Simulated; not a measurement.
Charge is removed step by step from the 5p down level of Os, starting from [Kr] 4d10 4f14 5s2 5p(up 3, down 3) 5d6 6s2. Calculated with a radial shooting solver on a logarithmic mesh with Libxc functionals: scalar-relativistic Kohn-Sham, r2SCAN, spin-polarised, spherical densities, finite nucleus; open shells are filled with parallel spins first (spin-orbit coupling, left out, can overturn this in heavy ions); meta-GGA in the generalised Kohn-Sham scheme; Fermi nuclear charge, rms radius 5.4126 fm. At the starting occupation the eigenvalue is -50.571 eV. Estimate the energy to remove one whole electron from this level, the eigenvalue at the end, and how far E(n) bends from a straight line.

Answer. Delta-SCF 56.068 eV; final eigenvalue -61.958 eV; the deviation from the straight line is -1.426 eV at 0.5 electron removed, the largest on the grid computed. Slater's transition state (half an electron removed) gives 56.052 eV. Integrating minus the eigenvalue over the occupation (Janak's theorem) gives 56.122 eV. In this scalar-relativistic scheme the density is built from large components alone, so the theorem holds only approximately. The mean slope of the eigenvalue, de/dn, is 11.4 eV per electron.

Cost: 9 timed runs behind this took 0.29 to 0.31 s of wall time each (median 0.3 s), on one thread (processor not recorded).
